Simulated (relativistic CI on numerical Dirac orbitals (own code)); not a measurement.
Fr58+: computed level list

These numbers are calculated, not measured: Dirac-Coulomb-Breit CI, orbitals from a KLI potential per configuration, model QED, unscaled Slater integrals (own radial code, finite nucleus).

Configurations in the expansion (outside the closed core [Ar]): 3d10 4s, 3d10 4p, 3d10 4d, 3d10 4f, 3d10 5s, 3d10 5p, 3d10 5d, 3d10 5f, 3d10 5g, 3d9 4p2, 3d10 6s, 3d9 4s2, 3d8 4s 4p2, 3d10 6p, 3d9 4p 4d, 3d10 6d. Levels of other configurations are missing.

The lowest level is 3d10 4s 2S_1/2, with 100 % of that term; Hund's rules for 3d10 4s give 2S with J = 1/2, in agreement.

| No. | Configuration | Term | J | E (eV) | % | Next component (%) | Landé g | Lifetime (s) |
| --- | --- | --- | --- | --- | --- | --- | --- | --- |
| 1 | 3d10 4s | 2S | 1/2 | 0.00 | 100 |  | 1.991 |  |
| 2 | 3d10 4p | 2P° | 1/2 | 131.85 | 100 |  | 0.655 | 1.32e-11 |
| 3 | 3d10 4p | 2P° | 3/2 | 371.02 | 100 |  | 1.326 | 5.58e-13 |
| 4 | 3d10 4d | 2D | 3/2 | 565.59 | 100 |  | 0.792 | 3.66e-13 |
| 5 | 3d10 4d | 2D | 5/2 | 615.50 | 100 |  | 1.193 | 1.62e-12 |
| 6 | 3d10 4f | 2F° | 5/2 | 820.70 | 100 |  | 0.850 | 1.95e-12 |
| 7 | 3d10 4f | 2F° | 7/2 | 835.06 | 100 |  | 1.136 | 2.94e-12 |
| 8 | 3d10 5s | 2S | 1/2 | 1552.72 | 100 |  | 1.996 | 3.93e-14 |
| 9 | 3d10 5p | 2P° | 1/2 | 1617.23 | 100 |  | 0.659 | 4.40e-14 |
| 10 | 3d10 5p | 2P° | 3/2 | 1730.84 | 100 |  | 1.329 | 8.68e-14 |
| 11 | 3d10 5d | 2D | 3/2 | 1824.57 | 100 |  | 0.795 | 6.92e-14 |
| 12 | 3d10 5d | 2D | 5/2 | 1849.00 | 100 |  | 1.196 | 5.54e-14 |
| 13 | 3d10 5f | 2F° | 5/2 | 1940.73 | 100 |  | 0.853 | 3.13e-14 |
| 14 | 3d10 5f | 2F° | 7/2 | 1948.83 | 100 |  | 1.139 | 3.11e-14 |
| 15 | 3d10 5g | 2G | 7/2 | 1998.33 | 100 |  | 0.885 | 1.72e-14 |
| 16 | 3d10 5g | 2G | 9/2 | 2001.84 | 100 |  | 1.108 | 1.74e-14 |
| 17 | 3d10 6s | 2S | 1/2 | 2332.80 | 100 |  | 1.998 | 4.42e-14 |
| 18 | 3d9 4s2 | 2D | 5/2 | 2345.04 | 99 |  | 1.184 | 5.40e-11 |
| 19 | 3d10 6p | 2P° | 1/2 | 2368.78 | 100 |  | 0.662 | 4.75e-14 |
| 20 | 3d10 6p | 2P° | 3/2 | 2431.70 | 100 |  | 1.331 | 8.71e-14 |
| 21 | 3d10 6d | 2D | 3/2 | 2483.90 | 100 |  | 0.796 | 6.93e-14 |
| 22 | 3d9 4s2 | 2D | 3/2 | 2489.42 | 99 |  | 0.782 | 2.47e-11 |
| 23 | 3d10 6d | 2D | 5/2 | 2497.71 | 100 |  | 1.197 | 5.73e-14 |
| 24 | 3d9 4p2 | 2D | 5/2 | 2609.14 | 36 | 19 4D | 1.186 |  |
| 25 | 3d9 4p2 | 2D | 3/2 | 2755.10 | 41 | 33 4F | 0.781 |  |
| 26 | 3d9 4p2 | 4D | 7/2 | 2839.57 | 47 | 40 4F | 1.300 |  |
| 27 | 3d9 4p2 | 2D | 3/2 | 2843.23 | 33 | 25 4D | 1.143 |  |
| 28 | 3d9 4p2 | 2F | 5/2 | 2844.25 | 45 | 28 4P | 1.153 |  |
| 29 | 3d9 4p2 | 2G | 9/2 | 2845.88 | 66 | 34 4F | 1.175 |  |
| 30 | 3d9 4p2 | 2P | 3/2 | 2848.80 | 52 | 40 2D | 1.109 |  |

Energies count from the lowest computed level; ° marks odd parity; lifetimes are radiative, by E1, M1, E2, M2 decay to levels of this space only; some are left blank where a channel outside the calculation adds to the decay or the decay crosses a small, uncertain gap.

The mean weight of the leading LS term, summed over parents, in these 30 levels is 87 %, and that of the leading jj configuration (from the same eigenvectors) 100 %, so jj coupling describes them better and the LS labels are nominal.

At this charge energies of transitions that change n are usually good to better than 1 %, and those within a shell (Δn = 0) to a few per cent.

LS names give the leading component of a level, which can be under half, so a name can repeat, a term be missing and a line seem to break the LS rules.

Timing: the calculation behind this needed 0.85 s on one thread (processor not recorded).
